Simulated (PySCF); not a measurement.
## Spinor energies of Bk⁸⁶⁺ (berkelium, charge +86)

Start: [Ne] 3s1; 3s1/2 filled at m_j = +1/2. Calculated with PySCF 2.14 in an even-tempered Gaussian basis (17 s from 38 bohr⁻², ratio 2.4; 15 p from 50 bohr⁻², ratio 2.4; 4 d from 160 bohr⁻², ratio 2.6; 4 f from 230 bohr⁻², ratio 2.6): generalised Hartree-Fock with the X2C-1e Hamiltonian and a Gaussian nucleus; one run each with spin-orbit coupling (SO) switched off, then screened by Boettger's factors.

```csv
spinor shell,electrons,"ε, spin-free (eV)","ε, screened SO (eV)",weight of nominal j (screened SO),"rms radius, screened SO (bohr)"
1s1/2,2,-141611.1,-141528.8,1.000,0.0140
2s1/2,2,-34094.9,-34074.0,1.000,0.0562
2p1/2,2,-29466.6,-33307.5,1.000,0.0468
2p3/2,4,-29466.6,-28173.8,1.000,0.0565
3s1/2,1,-13932.0,-13928.2,1.000,0.136
```

```
   quantity     spin-free   screened SO
E (hartree)  -20993.96851  -21089.24119
        M_J           1/2           1/2
       ⟨J²⟩         0.750         0.750
       ⟨L²⟩         0.000         0.126
       ⟨S²⟩         0.750         0.876
```

Each row is a mean over spinors that exchange with the open shell spreads, by up to 30.660 eV (1s1/2).

Breit and QED terms are absent; they matter most for the inner s and p1/2 levels.

Densities and radii are taken from the X2C orbitals without a picture-change correction, which distorts them close to the nucleus.

Without spin-orbit coupling the j labels of p, d and f shells carry no meaning; the spin-free column gives the mean over the occupied spinors of each nl shell.
